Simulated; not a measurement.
The numbers below are computed, except where a source is named.
Species: Lr V. Configuration: [Rn] 5f13 (the NIST ground configuration). Level of theory: scalar-relativistic Kohn-Sham, SCAN, spin-unpolarised, spherical densities, finite nucleus; meta-GGA in the generalised Kohn-Sham scheme; Fermi nuclear charge, rms radius 5.95 fm (estimated from 0.836 A^(1/3) + 0.57 fm) (a radial shooting solver on a logarithmic mesh with Libxc functionals).

Unscreened Slater integrals over Kohn-Sham orbitals (cm^-1).

\begin{tabular}{lr}
integral & value \\ \hline
F0(5f,5f) & 209630 \\
F2(5f,5f) & 104750 \\
F4(5f,5f) & 68776 \\
F6(5f,5f) & 50660 \\
F0(5f,6p) & 157000 \\
F2(5f,6p) & 66419 \\
G2(5f,6p) & 39174 \\
G4(5f,6p) & 29598 \\
F0(5f,6s) & 183450 \\
G3(5f,6s) & 53775 \\
F0(5f,5d) & 238320 \\
F2(5f,5d) & 116530 \\
F4(5f,5d) & 76328 \\
G1(5f,5d) & 141540 \\
G3(5f,5d) & 88041 \\
G5(5f,5d) & 63085 \\
F0(6p,6p) & 136290 \\
F2(6p,6p) & 75255 \\
F0(6p,6s) & 149310 \\
G1(6p,6s) & 91121 \\
F0(6p,5d) & 166230 \\
F2(6p,5d) & 54228 \\
G1(6p,5d) & 14768 \\
G3(6p,5d) & 14304 \\
F0(6s,6s) & 169360 \\
F0(6s,5d) & 199400 \\
G2(6s,5d) & 33822 \\
F0(5d,5d) & 282170 \\
F2(5d,5d) & 149130 \\
F4(5d,5d) & 101960 \\
\end{tabular}

Derived for the open shells (J is the average intra-shell exchange parameter used in DFT+U). 5f: F4/F2 = 0.657, F6/F2 = 0.484, J = (286 F2 + 195 F4 + 250 F6)/6435 = 8708 cm^-1.

Cost: the run behind this took 0.15 s of wall time on one thread of Arm Neoverse V2. The host was shared, so the time is rough.
